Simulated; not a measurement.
Reactions of C$_{2}$H$_{9}$BOSi (`B[SiH](C)OC`).

Program: an electronic-structure code. Geometries: PBE0-D4/def2-TZVP. ΔE: electronic, gas phase. CBS: MP2 limit from def2 TZ/QZ plus the TZ coupled-cluster correction, frozen cores. This one scheme is used for every species. Functionals use def2-TZVPP. B3LYP here is the variant with VWN-RPA as its local correlation; programs differ in this. def2 core potentials past Kr. For Ga, In outer-core shells are correlated without core-valence functions, which leaves a few kJ/mol of doubt a bond. Scalar relativity is left out up to krypton. Each species was taken in one conformer, which may not be the lowest.

```json
{"reaction": "`B[SiH](C)OC` + `C#[C][Al]([NH2])[NH2]` → `C#C[SiH](C)OC` + `[BH2][Al]([NH2])[NH2]`", "CCSD/CBS(def2) (kJ/mol)": "23", "B2PLYP (kJ/mol)": "24", "B3LYP-D4 (kJ/mol)": "24"}
{"reaction": "`B[SiH](C)OC` + `[CH3][In]([OH])[Cl]` → `B[SiH](C)Cl` + `C[O][In]([CH3])[OH]`", "CCSD/CBS(def2) (kJ/mol)": "84", "B2PLYP (kJ/mol)": "84", "B3LYP-D4 (kJ/mol)": "85"}
{"reaction": "`B[SiH](C)OC` → `BOC` + `C[SiH]`", "CCSD/CBS(def2) (kJ/mol)": "148", "B2PLYP (kJ/mol)": "138", "B3LYP-D4 (kJ/mol)": "141"}
{"reaction": "`B[SiH](C)OC` + `C#C` → `B[SiH](C)C#C` + CH₃OH", "CCSD/CBS(def2) (kJ/mol)": "52", "B2PLYP (kJ/mol)": "51", "B3LYP-D4 (kJ/mol)": "52"}
{"reaction": "`B[SiH](C)OC` + `[SiH3]B[CH2][GaH2]` → `B[SiH](C)B[SiH3]` + `CO[CH2][GaH2]`", "CCSD/CBS(def2) (kJ/mol)": "245", "B2PLYP (kJ/mol)": "242", "B3LYP-D4 (kJ/mol)": "236"}
```

Problem. Give the CCSD(T)/CBS values in the same order. (An estimate is asked.)

Solution. Computed: 22, 81, 149, 51, 245 kJ/mol.

Largest T1 diagnostic: 0.015, for `C[O][In]([CH3])[OH]`.

Wall times of runs on species here (4 to 15 atoms): PBE0-D4/def2-TZVPP single point (15 runs), 0.4 to 5.5 s each on 2 to 4 threads, plus one NVIDIA H100 GPU for one of the runs; PBE0-D4/def2-TZVP vibrational analysis (13 runs), 6 s to 4.9 min each on 2 to 4 threads, plus one NVIDIA H100 GPU for one of the runs. They ran on various AMD EPYC, Arm Neoverse and Intel Xeon processors (where recorded). Some hosts and some GPUs were shared with other jobs. The program was a development build.
